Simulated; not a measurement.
An input meant for B2P2⁺ (charge 1, doublet).

```yaml
crystal:
  periodic: [false, false, false]
  atoms:
    - {symbol: B, position_ang: [0.078296, -0.819741, 0.247669]}
    - {symbol: B, position_ang: [-0.077023, 0.820283, -0.246272]}
    - {symbol: P, position_ang: [-1.103125, 0.251929, 1.183347]}
    - {symbol: P, position_ang: [1.101862, -0.252472, -1.184754]}
basis:
  gaussian: {orbitals: def2-TZVPP}
total_charge: 1
magnetization: {spin_polarized: true, initial_magnetization: 9}
hamiltonian: {xc: {name: BLYP}}
scf: {omitted_lower_state_checks: [starts]}
output: {forces: true}
```

```sh
$ dft run in.yaml --threads 4 --pin off --events-out ev --progress --plain --max-ram 3916MiB
```

Shortened log:

```
Functional definition: BLYP
912 factors; their error is unknown
mean field evaluation 1: about -19888.5225 eV, gradient 4.6e1 eV
mean field evaluation 2: about -19856.7485 eV, gradient 7.9e1 eV
mean field evaluation 4: about -19902.3923 eV, gradient 1.6e0 eV
mean field evaluation 8: about -19902.3835 eV, gradient 1.3e-1 eV
mean field evaluation 16: about -19902.3836 eV, gradient 2.7e-5 eV
mean field -19902.38361025 eV, -731.3991073566 hartree, gradient 6.8e-6 eV, S^2 24.752928; 0 other end points of the search recorded, 0 dependent functions left out
reference -19902.38389568 eV, -731.3991178461 hartree; 24, 15 occupied and 122, 131 virtual orbitals, 912 factors
Total energy: -19902.38389568 eV, -731.3991178461 hartree
Atom 0 at     0.078296    -0.819741     0.247669 Å, force     0.435022    -4.448564     1.343816 eV/Å
Atom 1 at    -0.077023     0.820283    -0.246272 Å, force    -0.408011     4.453118    -1.337189 eV/Å
Atom 2 at    -1.103125     0.251929     1.183347 Å, force    -5.645007     1.285950     6.044766 eV/Å
Atom 3 at     1.101862    -0.252472    -1.184754 Å, force     5.617996    -1.290504    -6.051393 eV/Å
Dipole moment:    -0.000443    -0.000136    -0.000311 e Å
Checks for a lower state left out: starts
```

Q: What is wrong with this run?

A: The spin is set far too high (9 unpaired electrons typed, 1 in the doublet as meant). The run converged. The result belongs to that input, not to the species as meant.

Time and hardware: the run behind this (4 atoms in its input) took 1.6 s on 4 threads of Arm Neoverse V2. The host was shared, and the program was a development build.
